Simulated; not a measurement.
Species: Ts. Configuration: [Rn] 5f14 6d10 7s2 7p5 (a chosen configuration; the ground configuration is not known).

Method: scalar-relativistic Kohn-Sham, r2SCAN, spin-polarised, spherical densities, finite nucleus; open shells are filled with parallel spins first (spin-orbit coupling, left out, can overturn this in heavy ions); meta-GGA in the generalised Kohn-Sham scheme; Fermi nuclear charge, rms radius 6.13 fm (estimated from 0.836 A^(1/3) + 0.57 fm); computed with a radial shooting solver on a logarithmic mesh with Libxc functionals.

Energy parts (hartree):
part                        energy
total                  -52895.7195
kinetic                 73115.5638
electron-nucleus      -143734.9653
Hartree                 18465.8558
exchange-correlation     -742.1737

Orbitals (lengths in bohr, moments of r in powers of bohr):
[
 {"orbital": "1s up", "occ.": "1", "eigenvalue (hartree)": "-7992.558", "<1/r>": "211.8", "<r>": "0.008965"},
 {"orbital": "1s down", "occ.": "1", "eigenvalue (hartree)": "-7992.558", "<1/r>": "211.8", "<r>": "0.008965"},
 {"orbital": "2s up", "occ.": "1", "eigenvalue (hartree)": "-1667.269", "<1/r>": "49.94", "<r>": "0.03773"},
 {"orbital": "2s down", "occ.": "1", "eigenvalue (hartree)": "-1667.268", "<1/r>": "49.94", "<r>": "0.03773"},
 {"orbital": "2p up", "occ.": "3", "eigenvalue (hartree)": "-1208.485", "<1/r>": "33.38", "<r>": "0.03920"},
 {"orbital": "2p down", "occ.": "3", "eigenvalue (hartree)": "-1208.485", "<1/r>": "33.38", "<r>": "0.03920"},
 {"orbital": "3s up", "occ.": "1", "eigenvalue (hartree)": "-452.9774", "<1/r>": "17.52", "<r>": "0.09918"},
 {"orbital": "3s down", "occ.": "1", "eigenvalue (hartree)": "-452.9771", "<1/r>": "17.52", "<r>": "0.09918"},
 {"orbital": "3p up", "occ.": "3", "eigenvalue (hartree)": "-331.1672", "<1/r>": "13.10", "<r>": "0.1105"},
 {"orbital": "3p down", "occ.": "3", "eigenvalue (hartree)": "-331.1670", "<1/r>": "13.10", "<r>": "0.1105"},
 {"orbital": "3d up", "occ.": "5", "eigenvalue (hartree)": "-264.0196", "<1/r>": "11.66", "<r>": "0.1026"},
 {"orbital": "3d down", "occ.": "5", "eigenvalue (hartree)": "-264.0194", "<1/r>": "11.66", "<r>": "0.1026"},
 {"orbital": "4s up", "occ.": "1", "eigenvalue (hartree)": "-133.1581", "<1/r>": "7.605", "<r>": "0.2115"},
 {"orbital": "4s down", "occ.": "1", "eigenvalue (hartree)": "-133.1577", "<1/r>": "7.605", "<r>": "0.2115"},
 {"orbital": "4p up", "occ.": "3", "eigenvalue (hartree)": "-93.78450", "<1/r>": "5.996", "<r>": "0.2413"},
 {"orbital": "4p down", "occ.": "3", "eigenvalue (hartree)": "-93.78412", "<1/r>": "5.996", "<r>": "0.2413"},
 {"orbital": "4d up", "occ.": "5", "eigenvalue (hartree)": "-68.19712", "<1/r>": "5.328", "<r>": "0.2498"},
 {"orbital": "4d down", "occ.": "5", "eigenvalue (hartree)": "-68.19670", "<1/r>": "5.328", "<r>": "0.2498"},
 {"orbital": "4f up", "occ.": "7", "eigenvalue (hartree)": "-45.38918", "<1/r>": "4.944", "<r>": "0.2361"},
 {"orbital": "4f down", "occ.": "7", "eigenvalue (hartree)": "-45.38877", "<1/r>": "4.944", "<r>": "0.2361"},
 {"orbital": "5s up", "occ.": "1", "eigenvalue (hartree)": "-36.51020", "<1/r>": "3.601", "<r>": "0.4155"},
 {"orbital": "5s down", "occ.": "1", "eigenvalue (hartree)": "-36.50905", "<1/r>": "3.601", "<r>": "0.4155"},
 {"orbital": "5p up", "occ.": "3", "eigenvalue (hartree)": "-23.34754", "<1/r>": "2.884", "<r>": "0.4857"},
 {"orbital": "5p down", "occ.": "3", "eigenvalue (hartree)": "-23.34668", "<1/r>": "2.884", "<r>": "0.4857"},
 {"orbital": "5d up", "occ.": "5", "eigenvalue (hartree)": "-13.83518", "<1/r>": "2.476", "<r>": "0.5440"},
 {"orbital": "5d down", "occ.": "5", "eigenvalue (hartree)": "-13.83422", "<1/r>": "2.476", "<r>": "0.5439"},
 {"orbital": "5f up", "occ.": "7", "eigenvalue (hartree)": "-5.22614", "<1/r>": "2.067", "<r>": "0.6251"},
 {"orbital": "5f down", "occ.": "7", "eigenvalue (hartree)": "-5.22482", "<1/r>": "2.067", "<r>": "0.6251"},
 {"orbital": "6s up", "occ.": "1", "eigenvalue (hartree)": "-7.66866", "<1/r>": "1.692", "<r>": "0.8243"},
 {"orbital": "6s down", "occ.": "1", "eigenvalue (hartree)": "-7.66611", "<1/r>": "1.691", "<r>": "0.8244"},
 {"orbital": "6p up", "occ.": "3", "eigenvalue (hartree)": "-3.86865", "<1/r>": "1.293", "<r>": "1.027"},
 {"orbital": "6p down", "occ.": "3", "eigenvalue (hartree)": "-3.86767", "<1/r>": "1.293", "<r>": "1.027"},
 {"orbital": "6d up", "occ.": "5", "eigenvalue (hartree)": "-1.17921", "<1/r>": "0.9606", "<r>": "1.352"},
 {"orbital": "6d down", "occ.": "5", "eigenvalue (hartree)": "-1.17566", "<1/r>": "0.9634", "<r>": "1.347"},
 {"orbital": "7s up", "occ.": "1", "eigenvalue (hartree)": "-0.93926", "<1/r>": "0.6905", "<r>": "1.887"},
 {"orbital": "7s down", "occ.": "1", "eigenvalue (hartree)": "-0.92055", "<1/r>": "0.6972", "<r>": "1.872"},
 {"orbital": "7p up", "occ.": "3", "eigenvalue (hartree)": "-0.24760", "<1/r>": "0.4465", "<r>": "2.824"},
 {"orbital": "7p down", "occ.": "2", "eigenvalue (hartree)": "-0.21907", "<1/r>": "0.4430", "<r>": "2.858"}
]

The highest occupied level is 7p down at -5.961 eV. Spin moment in Bohr magnetons: 1. The density falls to 0.001 e/bohr^3 at r = 4.84 bohr. The electron density at the nucleus is 6.515e+07 e/bohr^3 (large components only). The spin density at the nucleus is -120.6 e/bohr^3 (1s -3.8, 2s 2.5, 3s 2.1, 4s 1.1, 5s 1.6, 6s 3.1, 7s -127.2). Summed over all electrons, <r^2> = 97.13 bohr^2, which gives a Langevin (diamagnetic) susceptibility term of -76.9 x 10^-6 cm^3/mol.

The calculation behind this needed 0.37 s of wall time on one thread (processor not recorded).
